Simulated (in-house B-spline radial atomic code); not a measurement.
**Binding energies in Cn**

NIST's tabulated ground configuration is [Rn] 5f14 6d10 7s2; each binding energy is the energy of the ion with one electron taken from that subshell, relaxed, less that of the parent. Method: Dirac-Hartree-Fock, average of configuration, Fermi nucleus of rms radius 6.07159 fm. Calculated with a B-spline radial code for spherical atoms. Energies include first-order Breit, QED and recoil terms.

```
subshell  X-ray name  binding energy (eV)  -ε (eV)  relaxation (eV)
      3s          M1              10534.7  10634.6             47.2
   3p1/2          M2              10017.3  10122.1             49.7
   3d3/2          M4                 6625   6690.9             47.6
   3d5/2          M5               6183.8   6242.3             45.6
      4s          N1               3047.5   3087.0             25.3
   4p1/2          N2               2796.2   2836.4             25.9
   4p3/2          N3               2050.5   2078.3             22.3
   4d3/2          N4                 1663   1689.5             23.0
   4f5/2          N6               1032.5   1056.6             23.9
   4f7/2          N7                997.9   1020.9             23.4
   5p1/2          O2                688.1    704.4             12.6
   5p3/2          O3                478.1    489.7             10.5
   5d3/2          O4                312.1    322.5              9.9
   5d5/2          O5                281.8    291.4              9.4
      6s          P1                148.7    154.6              5.0
   6p1/2          P2                106.9    112.2              4.6
   5f5/2           -                82.95    90.75             8.09
   5f7/2           -                76.71    84.15             7.85
   6p3/2          P3                62.55    65.73             3.07
   6d3/2           -                13.36    15.31             1.98
      7s           -                11.57    12.28             0.61
   6d5/2           -                10.49    12.03             1.59
```

Relaxation = -ε minus the binding energy without Breit, QED and recoil terms.

Emission lines follow as differences of binding energies, with λ = 12398.42 eV·Å / E:

```
 line          holes  energy (eV)  wavelength (Å)
M5-N7  3d5/2 → 4f7/2       5185.9          2.3908
M4-N6  3d3/2 → 4f5/2       5592.5           2.217
```

(1) What does it cost to remove two 6p3/2 electrons?

(2) What does it cost to remove two 7s electrons?

(3) What does it cost to remove both a 3s and a 3p1/2 electron?

Answers

(1) 138.72 eV, which is 13.62 eV more than the two single binding energies together.

(2) 32.235 eV, which is 9.088 eV more than the two single binding energies together.

(3) 20671 eV, which is 119.5 eV more than the two single binding energies together.

Timing: 36 timed runs behind this took 1.8 to 2.6 s of wall time each (median 2.1 s), on one thread (processor not recorded).
